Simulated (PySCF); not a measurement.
Isomers of C8H11F.

All values: PBE0/pcSseg-1 (PySCF) at GFN2-xTB geometries, gas phase, one conformer each.

Question: Rank by the highest Hirshfeld charge on any atom, lowest value first.
A. `[CH:1]#[C:2][C@@H:3]1[CH2:4][CH2:5][CH2:6][CH2:7][C@@H:8]1[F:9]` with C2–C3–C4–C5 -64°, C3–C4–C5–C6 -58°, C4–C5–C6–C7 57°, C5–C6–C7–C8 -58°
B. `C/C=C1/C(=C/C)C[C@@H]1F`
C. `[CH2:1]=[CH:2][C@@:3]([F:4])([C:5]#[C:6][CH3:7])[CH2:8][CH3:9]` with C1–C2–C3–F4 1°, C2–C3–C8–C9 180°

Answer: B (+0.061 e), A (+0.091 e), C (+0.115 e).

Question: Rank by LUMO energy, highest first.
A. `C(=C1\C(C[C@@H]1F)=C\C)/C`
B. `[CH:1]#[C:2][C@@H:3]1[CH2:4][CH2:5][CH2:6][CH2:7][C@@H:8]1[F:9]` with C2–C3–C4–C5 -64°, C3–C4–C5–C6 -58°, C4–C5–C6–C7 57°, C5–C6–C7–C8 -58°
C. `[CH2:1]=[C:2]=[C:3]1[CH2:4][CH2:5][CH2:6][C@H:7]1[CH2:8][F:9]` with C6–C7–C8–F9 -69°, C2–C3–C4–C5 168°, C3–C4–C5–C6 31°, C4–C5–C6–C7 -38°, C5–C6–C7–C8 -88°
D. `[CH3:1][CH2:2]/[C:3]([CH2:4][F:5])=[C:6]1\[CH:7]=[CH:8][CH2:9]1` with C1–C2–C3–C4 -72°, C2–C3–C4–F5 86°

Answer: B (0.91 eV), C (0.25 eV), D (-0.83 eV), A (-0.97 eV).

Question: Rank by HOMO–LUMO gap, highest first.
A. `C/C=C1/C(=C/C)C[C@@H]1F`
B. `[CH2:1]=[C:2]=[C:3]1[CH2:4][CH2:5][CH2:6][C@H:7]1[CH2:8][F:9]` with C6–C7–C8–F9 -69°, C2–C3–C4–C5 168°, C3–C4–C5–C6 31°, C4–C5–C6–C7 -38°, C5–C6–C7–C8 -88°
C. `[CH:1]#[C:2][C@@H:3]1[CH2:4][CH2:5][CH2:6][CH2:7][C@@H:8]1[F:9]` with C2–C3–C4–C5 -64°, C3–C4–C5–C6 -58°, C4–C5–C6–C7 57°, C5–C6–C7–C8 -58°
D. `[CH3:1][CH:2]([CH3:3])[C:4]#[C:5]/[CH:6]=[CH:7]\[CH2:8][F:9]` with C6–C7–C8–F9 -143°
E. `[CH3:1][CH2:2]/[C:3]([CH2:4][F:5])=[C:6]1\[CH:7]=[CH:8][CH2:9]1` with C1–C2–C3–C4 -72°, C2–C3–C4–F5 86°
F. `[CH2:1]=[CH:2][CH2:3][C@@:4]1([CH2:5][F:6])[C@@H:7]2[CH2:8][C@H:9]12` with C1–C2–C3–C4 119°, C2–C3–C4–C5 -68°, C3–C4–C5–F6 -69°

Answer: C (8.68 eV), F (7.50 eV), B (7.33 eV), D (6.00 eV), E (5.80 eV), A (5.32 eV).

All values together:

| SMILES | μ (D) | HOMO (eV) | LUMO (eV) | lowest IAO charge (e) | highest IAO charge (e) | lowest Hirshfeld charge (e) | highest Hirshfeld charge (e) |
| --- | --- | --- | --- | --- | --- | --- | --- |
| C=CC[C@@]1(CF)[C@@H]2C[C@@H]21 | 2.12 | -7.20 | 0.29 | -0.337 (F) | +0.161 (H) | -0.127 (F) | +0.060 (H) |
| CC(C)C#C/C=C\CF | 2.36 | -6.86 | -0.86 | -0.409 (C) | +0.172 (H) | -0.130 (F) | +0.059 (H) |
| C=C[C@@](F)(C#CC)CC | 2.18 | -7.44 | 0.17 | -0.437 (C) | +0.300 (C) | -0.123 (C) | +0.115 (C) |
| CC/C(CF)=C1\C=CC1 | 1.83 | -6.63 | -0.83 | -0.416 (C) | +0.154 (H) | -0.129 (F) | +0.055 (H) |
| C/C=C1/C(=C/C)C[C@@H]1F | 1.78 | -6.29 | -0.97 | -0.425 (C) | +0.169 (C) | -0.124 (F) | +0.061 (C) |
| C#C[C@@H]1CCCC[C@@H]1F | 2.24 | -7.77 | 0.91 | -0.330 (F) | +0.200 (H) | -0.119 (F) | +0.091 (H) |
| C=C=C1CCC[C@H]1CF | 1.74 | -7.08 | 0.25 | -0.366 (C) | +0.168 (H) | -0.124 (F) | +0.054 (H) |

Conformers: `[CH2:1]=[CH:2][CH2:3][C@@:4]1([CH2:5][F:6])[C@@H:7]2[CH2:8][C@H:9]12` with C1–C2–C3–C4 119°, C2–C3–C4–C5 -68°, C3–C4–C5–F6 -69°; `[CH3:1][CH:2]([CH3:3])[C:4]#[C:5]/[CH:6]=[CH:7]\[CH2:8][F:9]` with C6–C7–C8–F9 -143°; `[CH2:1]=[CH:2][C@@:3]([F:4])([C:5]#[C:6][CH3:7])[CH2:8][CH3:9]` with C1–C2–C3–F4 1°, C2–C3–C8–C9 180°; `[CH3:1][CH2:2]/[C:3]([CH2:4][F:5])=[C:6]1\[CH:7]=[CH:8][CH2:9]1` with C1–C2–C3–C4 -72°, C2–C3–C4–F5 86°; `[CH:1]#[C:2][C@@H:3]1[CH2:4][CH2:5][CH2:6][CH2:7][C@@H:8]1[F:9]` with C2–C3–C4–C5 -64°, C3–C4–C5–C6 -58°, C4–C5–C6–C7 57°, C5–C6–C7–C8 -58°; `[CH2:1]=[C:2]=[C:3]1[CH2:4][CH2:5][CH2:6][C@H:7]1[CH2:8][F:9]` with C6–C7–C8–F9 -69°, C2–C3–C4–C5 168°, C3–C4–C5–C6 31°, C4–C5–C6–C7 -38°, C5–C6–C7–C8 -88°.

Time and hardware: 7 timed runs behind this (PBE0/pcSseg-1 NMR shielding; inputs of 20 atoms) needed 36 to 88 s of wall time each (median 56 s), on one thread of various Arm Neoverse processors (where recorded). Some hosts were shared, so the times are rough.
